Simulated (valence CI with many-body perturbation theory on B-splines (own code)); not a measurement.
## No LIII: calculated level list

Calculated by configuration interaction combined with many-body perturbation theory (CI+MBPT): four valence electrons over a frozen Dirac-Fock core [Kr] 4d10, radial functions for each j: 8 s, 8 p, 9 d, 9 f, 6 g, 3 h, 2 i, with the one-electron correlation potential Σ1, the two-electron term Σ2, the three-electron term Σ3, Breit, model QED; selected CI, second order for the rest, scaled by the run's own slope (own B-spline code, finite nucleus).

The last digits are not significant, and no measured levels were compared; by estimate large intervals hold to a few tenths of a per cent, small ones and those within an open d or f shell to about a per cent. Core correlation moves these levels by up to 13000 cm⁻¹, and in measured spectra 5 to 20 % of such shifts remained as error; rates that hang on mixing are uncertain with them. Only levels of the ground parity were solved; by the run's estimate the other parity begins above the list, which can be wrong where configurations are misplaced.

Levels 46 to 62 of 62, with energies above the lowest level, (4f5/2^4) J=4. "Leading %" is the weight of the configuration and term that name the level; weights of strongly mixed levels are sums over their largest components and can fall short. In the jj column 3d3/2^4 stands for four electrons in 3d with j = 3/2. Lifetimes count E1, E2, E3, M1 and M2 decay at the calculated energies, and are blank where another channel may lead or the interval is too uncertain; long ones can be off by a factor of two.

| No. | Configuration | Term | J | E (cm⁻¹) | Leading % | g | Second component | Lifetime | Leading jj |
| --- | --- | --- | --- | --- | --- | --- | --- | --- | --- |
| 46 | 4f⁴ | ³H | 5 | 528690 | 36 | 1.099 | 17 % 4f⁴ ³G |  | 4f5/2^2 4f7/2^2 (87 %) |
| 47 | 4f⁴ | ⁵D | 2 | 530560 | 47 | 1.210 | 20 % 4f⁴ ³F | 4.27 μs | 4f5/2^2 4f7/2^2 (92 %) |
| 48 | 4f⁴ | ³G | 4 | 533140 | 53 | 0.999 | 22 % 4f⁴ ³H | 9.17 μs | 4f5/2^2 4f7/2^2 (96 %) |
| 49 | 4f⁴ | ³G | 3 | 535190 | 49 | 0.937 | 32 % 4f⁴ ³F | 11.0 μs | 4f5/2^2 4f7/2^2 (91 %) |
| 50 | 4f⁴ | ⁵D | 3 | 537190 | 40 | 1.199 | 28 % 4f⁴ ³F | 7.50 μs | 4f5/2^2 4f7/2^2 (92 %) |
| 51 | 4f⁴ | ¹L | 8 | 543460 | 52 | 1.045 | 44 % 4f⁴ ³K | 31.1 μs | 4f5/2^2 4f7/2^2 (99 %) |
| 52 | 4f⁴ | ⁵D | 0 | 550230 | 57 |  | 26 % 4f⁴ ¹S | 2.47 μs | 4f5/2^2 4f7/2^2 (95 %) |
| 53 | 4f⁴ | ³K | 7 | 554440 | 57 | 1.060 | 40 % 4f⁴ ³I |  | 4f5/2^2 4f7/2^2 (98 %) |
| 54 | 4f⁴ | ³H | 5 | 577820 | 44 | 1.023 | 22 % 4f⁴ ³G |  | 4f5/2^2 4f7/2^2 (89 %) |
| 55 | 4f⁴ | ³G | 3 | 580320 | 31 | 1.034 | 29 % 4f⁴ ³F | 5.39 μs | 4f5/2^2 4f7/2^2 (91 %) |
| 56 | 4f⁴ | ¹I | 6 | 582070 | 45 | 1.030 | 31 % 4f⁴ ³I | 31.8 μs | 4f5/2^2 4f7/2^2 (94 %) |
| 57 | 4f⁴ | ³G | 4 | 588830 | 32 | 1.040 | 26 % 4f⁴ ³F | 9.92 μs | 4f5/2^2 4f7/2^2 (92 %) |
| 58 | 4f⁴ | ³P | 2 | 594620 | 36 | 1.127 | 25 % 4f⁴ ³F | 17.3 μs | 4f5/2^2 4f7/2^2 (89 %) |
| 59 | 4f⁴ | ³K | 7 | 601230 | 48 | 1.059 | 38 % 4f⁴ ⁵I | 2.14 μs | 4f5/2 4f7/2^3 (95 %) |
| 60 | 4f⁴ | ³P | 1 | 605070 | 49 | 1.120 | 36 % 4f⁴ ³D |  | 4f5/2^2 4f7/2^2 (90 %) |
| 61 | 4f⁴ | ⁵I | 8 | 617040 | 46 | 1.089 | 24 % 4f⁴ ¹L | 3.03 μs | 4f5/2 4f7/2^3 (93 %) |
| 62 | 4f⁴ | ³H | 4 | 629520 | 30 | 1.005 | 28 % 4f⁴ ³G | 3.94 μs | 4f5/2^2 4f7/2^2 (66 %) |

Where two levels of one J and parity lie close, their mixing, g and order are uncertain.

Cost: the run behind this took 4.4 min of wall time on one thread of Intel Xeon at 2.3 GHz. The host was shared with other jobs.
